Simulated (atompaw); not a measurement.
# berkelium: PAW (atompaw) pseudisation with PBE, scalar-relativistic reference atom.

Bk, PAW, made with atompaw 4.2.0.5 (PBE, scalar-relativistic). Core [Xe] 4f14 5d10, reference 5f9 6s2 6p6 6d0 7s2 7p0. Waves: 6s (bound): rc 2.40 bohr; 7s (bound): rc 3.00 bohr; 6p (bound): rc 2.90 bohr; 7p (bound, empty): rc 3.00 bohr; 6d (bound, empty): rc 3.00 bohr; 6d channel at 2.8 Ry: rc 3.00 bohr; 5f (bound): rc 1.35 bohr; 5f channel at 1.6 Ry: rc 1.35 bohr. Local part: bessel scheme, radius 2.10 bohr. Core correction: smooth core density matched at 2.65 bohr. Augmentation charge: besselshape compensation charge, radius 2.30 bohr; PAW radius 3.00 bohr; waves and projectors: custom rrkj gramschmidtortho.

All-electron outer shells of the reference configuration (PBE, scalar-relativistic, ld1.x):

```
shell  level (eV)  outermost node (bohr)  outermost maximum (bohr)
   5p     -252.34                   0.37                      0.64
   5d     -121.38                   0.39                      0.71
   6s      -54.46                   0.70                      1.21
   6p      -23.74                   0.80                      1.47
   7s       -3.94                   1.59                      3.32
   5f       -3.58                   0.39                      0.89
   6d       -0.90                   0.96                      2.43
   7p       -0.89                   2.08                      5.14
```

Question: Is a potential produced?

Answer: No. atompaw 4.2.0.5 stopped with "atompaw: The overlap operator has at least one negative eigenvalue!": the overlap operator built from these waves and projectors is not positive definite.

Timing: the atompaw run behind this lasted 21 s of wall time on one thread (processor not recorded).
